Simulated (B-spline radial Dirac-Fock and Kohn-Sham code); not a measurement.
# Two-hole binding energies of Am⁶⁺

System: the Am⁶⁺ ion in the configuration 1s2 2s2 2p6 3s2 3p6 3d10 4s2 4p6 4d10 4f14 5s2 5p6 5d10 5f3 6s2 6p6.

The computed values come from a radial atomic solver: multi-electron Dirac-Fock with separately optimised hole states, Breit and Lamb-shift corrections added in first order. U is the two-hole binding energy less the two single-hole energies, the effective repulsion of the holes after relaxation. Each two-hole energy is an average over J within one jj subconfiguration.

| holes | E(a) (eV) | E(b) (eV) | E(ab) (eV) | U (eV) |
| --- | --- | --- | --- | --- |
| 1s⁻² | 125060.9 | 125060.9 | 252281.5 | 2159.7 |
| 1s⁻¹ 2p3/2⁻¹ | 125060.9 | 18602.7 | 144136.1 | 472.5 |
| 1s⁻¹ 3d5/2⁻¹ | 125060.9 | 3988.7 | 129194.0 | 144.4 |
| 2s⁻² | 23906.0 | 23906.0 | 48156.9 | 344.9 |
| 2s⁻¹ 3p1/2⁻¹ | 23906.0 | 5843.7 | 29903.1 | 153.4 |
| 2s⁻¹ 3p3/2⁻¹ | 23906.0 | 4803.2 | 28841.5 | 132.3 |
| 2p1/2⁻¹ 3p3/2⁻¹ | 23043.0 | 4803.2 | 27986.1 | 139.9 |
| 2p1/2⁻¹ 3d3/2⁻¹ | 23043.0 | 4193.3 | 27385.9 | 149.6 |
| 3p1/2⁻² | 5843.7 | 5843.7 | ? | ? |
| 3p1/2⁻¹ 3p3/2⁻¹ | 5843.7 | 4803.2 | 10745.4 | 98.5 |
| 4d3/2⁻² | 981.6 | 981.6 | 2007.7 | 44.6 |
| 4d5/2⁻² | 931.0 | 931.0 | 1905.6 | 43.7 |
| 4f5/2⁻¹ 4f7/2⁻¹ | 556.1 | 543.0 | 1145.7 | 46.6 |
| 5d3/2⁻¹ 5d5/2⁻¹ | 211.4 | 200.9 | 435.3 | 23.0 |

Q: Give the missing two-hole energy and U.

A: E(ab) = 11804.4 eV and U = 117.1 eV.
